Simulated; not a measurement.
The numbers below are computed, except where a source is named.
Lr80+, 23 electrons, occupied as [Ar] 3d5.

Level of theory: scalar-relativistic Kohn-Sham, SCAN, spin-polarised, spherical densities, finite nucleus; open shells are filled with parallel spins first (spin-orbit coupling, left out, can overturn this in heavy ions); meta-GGA in the generalised Kohn-Sham scheme; Fermi nuclear charge, rms radius 5.95 fm (estimated from 0.836 A^(1/3) + 0.57 fm) (a radial shooting solver on a logarithmic mesh with Libxc functionals).

Energy parts (eV):
| part | energy |
|---|---|
| total | -815810.86 |
| kinetic | 1056897.54 |
| electron-nucleus | -1950167.24 |
| Hartree | 86380.57 |
| exchange-correlation | -8921.73 |

Orbitals (lengths in bohr, moments of r in powers of bohr; <r^-3> diverges for s and p1/2):
orbital  occ.  eigenvalue (eV)      <r^2>  <r^-3>
1s up       1        -160619.9  0.0001868       -
1s down     1        -160618.6  0.0001867       -
2s up       1        -36735.13   0.002722       -
2s down     1        -36695.26   0.002717       -
2p up       3        -30461.45   0.002605   78970
2p down     3        -30423.93   0.002598   79180
3s up       1        -13905.92    0.01644       -
3s down     1        -13844.92    0.01651       -
3p up       3        -12145.05    0.01807   22150
3p down     3        -12088.07    0.01815   21990
3d up       5        -11020.01    0.01475    2224

The highest occupied level is 3d up at -11020.0 eV. The electron density at the nucleus is 1.766e+07 e/bohr^3 (large components only). The density falls to 0.001 e/bohr^3 at r = 0.43 bohr. The spin density at the nucleus is -660 e/bohr^3 (1s -188, 2s -2525, 3s 2053). Spin moment in Bohr magnetons: 5.

Empty levels of this run are not shown, since the potential may be unsettled where no density lies.

The calculation behind this needed 0.14 s of wall time on one thread (processor not recorded).
